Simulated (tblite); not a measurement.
Level: GFN2-xTB in tblite, geometry and Hessian alike; calculated harmonic values, unscaled, isolated species. This tight-binding method is rough: wavenumbers can miss measured ones by several per cent, in bad cases by 10 to 20. Modes of hydrogen on phosphorus and silicon can be 10 to 20 % off. One conformer each. Thermal functions are those of the rigid rotor and harmonic oscillator, without mixing of conformers.

Question: Order these by their zero-point energy, highest first (kJ/mol).
A. `FC(F)Oc1cnc[nH]1`
B. `CN[SiH2][C@@H](F)[C@H](C)F`
C. `C[P@@H+]1C[C@@H]1[SiH3]`
D. `CC(C)(C)NC#P`

Answer: B (384.2), D (371.5), C (294.0), A (223.3).

| SMILES | atoms | mass (u) | symmetry number | modes under 300 cm⁻¹ | ZPE (kJ/mol) | S translation (J/(mol K)) | S rotation | S vibration | S | Cp |
| --- | --- | --- | --- | --- | --- | --- | --- | --- | --- | --- |
| CN[SiH2][C@@H](F)[C@H](C)F | 19 | 139.06 | 1 | 9 | 384.2 | 170.4 | 123.1 | 150.3 | 443.9 | 172.8 |
| CC(C)(C)NC#P | 17 | 115.06 | 1 | 7 | 371.5 | 168.0 | 118.9 | 104.2 | 391.2 | 144.3 |
| C[P@@H+]1C[C@@H]1[SiH3] | 15 | 105.03 | 1 | 6 | 294.0 | 166.9 | 114.8 | 90.0 | 371.6 | 137.4 |
| FC(F)Oc1cnc[nH]1 | 13 | 134.03 | 1 | 4 | 223.3 | 169.9 | 120.5 | 84.6 | 375.1 | 123.1 |

Entropies and Cp are for 298.15 K and 1 bar.

One of the runs behind this, the GFN2-xTB harmonic vibrations run (19 atoms in its input), took 5.6 s on one thread of Intel Xeon at 2.5 GHz, with a peak memory of 0.18 GiB. The host was shared with other jobs.
